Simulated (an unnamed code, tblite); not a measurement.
Removing and adding an electron: C39H42, a nanocrystal cut from hexagonal diamond. Charge 0, multiplicity 1. Geometry: PBE-D4/def2-SVP. The unnamed code, gas phase; energy differences of separate SCF runs; the oxidised species was run as a doublet alone; the reduced species was run as a doublet alone.

Cartesian coordinates in Å:
```
C 3.198 0.837 -0.398
C 2.408 1.551 0.710
C 1.702 2.722 -1.435
C 1.512 2.681 0.090
C 2.408 -0.618 2.070
C 1.533 0.523 1.471
C 0.719 1.237 2.581
C 0.018 2.434 0.425
C -0.178 2.367 1.962
C -0.885 3.540 -0.204
C -0.158 0.213 3.319
C -1.656 2.097 2.285
C 2.199 0.226 -1.392
C 1.300 1.357 -2.013
C 2.190 -1.978 -0.049
C 2.010 -1.974 1.484
C 1.318 -0.824 -0.672
C 0.523 -0.096 0.456
C -0.200 1.086 -1.718
C -0.383 1.047 -0.170
C -1.100 2.210 -2.317
C -1.878 2.928 -1.204
C 0.531 -2.286 1.789
C -0.371 -1.138 1.198
C -1.146 -0.396 2.313
C -1.885 0.773 0.149
C -2.045 0.734 1.692
C -2.760 1.901 -0.478
C 1.807 -3.352 -0.613
C 0.293 -1.417 -1.661
C -0.603 -0.297 -2.278
C 0.326 -3.613 -0.312
C 0.160 -3.658 1.212
C -0.574 -2.484 -0.935
C -1.360 -1.725 0.170
C -2.076 -0.622 -1.979
C -2.252 -0.604 -0.451
C -1.569 -3.092 -1.935
C -2.459 -1.990 -2.555
H 3.888 1.537 -0.909
H 3.855 0.056 0.027
H 3.116 1.997 1.443
H 2.748 2.971 -1.697
H 1.099 3.532 -1.885
H 1.797 3.663 0.527
H 3.483 -0.431 1.876
H 2.312 -0.649 3.174
H 1.445 1.687 3.293
H 0.121 3.352 2.383
H -0.267 4.307 -0.715
H -1.440 4.089 0.584
H 0.463 -0.575 3.784
H -0.693 0.685 4.166
H -1.834 2.119 3.378
H -2.300 2.900 1.880
H 2.750 -0.297 -2.203
H 1.428 1.367 -3.117
H 3.259 -1.791 -0.280
H 2.647 -2.772 1.924
H -0.490 2.944 -2.882
H -1.812 1.788 -3.055
H -2.512 3.727 -1.642
H 0.397 -2.323 2.890
H -1.792 -1.142 2.827
H -3.113 0.522 1.913
H -3.364 2.409 0.302
H -3.496 1.475 -1.189
H 2.433 -4.137 -0.137
H 2.015 -3.408 -1.700
H 0.848 -1.914 -2.484
H -0.457 -0.270 -3.381
H 0.024 -4.589 -0.749
H 0.827 -4.436 1.641
H -0.872 -3.945 1.498
H -2.020 -2.447 0.693
H -2.732 0.139 -2.443
H -3.320 -0.803 -0.210
H -0.998 -3.636 -2.717
H -2.180 -3.855 -1.407
H -2.350 -1.965 -3.659
H -3.533 -2.185 -2.351
```

The xTB rows come from tblite. Single mean-field runs in def2-SVP are fitted with def2-universal-jkfit. HOMO above LUMO, or a gap near zero within one spin, warns that the state may not be the lowest or that an electron is smeared out.

```
           level  −HOMO (eV)  vertical IE (eV)  −LUMO (eV)  vertical EA (eV)  HOMO–LUMO gap (eV)  IE − EA (eV)                                                                   remarks
        GFN1-xTB       10.90             12.62        3.24              1.70                7.66         10.92                                                                         –
        GFN2-xTB        9.69             11.39        0.30             -1.41                9.39         12.80                                                                         –
 PBE-D4/def2-SVP        5.09              6.93       -0.31             -1.56                5.40          8.49  HOMO above zero (-1 doublet), gap within one spin near zero (+1 doublet)
PBE0-D4/def2-SVP        6.24              7.49       -1.18             -2.07                7.42          9.56                                              HOMO above zero (-1 doublet)
```

   A HOMO above zero means that the electron is unbound at that level or that self-interaction error raises the level; the energy of removing that electron tells which. Raw xTB energy differences between charge states are shifted by several eV; the methods need an empirical correction for them. Sets without diffuse functions give affinities that are too small. A negative affinity means that the extra electron isn't bound; its size then hangs on the basis.

Wall times with 81 atoms in the input: PBE-D4/def2-SVP single point in the unnamed code (3 runs), 16 to 22 s each on one NVIDIA H100 GPU, with 5 threads; PBE0-D4/def2-SVP single point in the unnamed code (3 runs), 19 to 24 s each on one NVIDIA H100 GPU, with 5 threads. They ran on 5 threads of AMD EPYC 7R13, plus one NVIDIA H100 GPU. The times give a sense of scale, and aren't a controlled comparison. The hosts and some GPUs were shared, and the unnamed code was a development build.
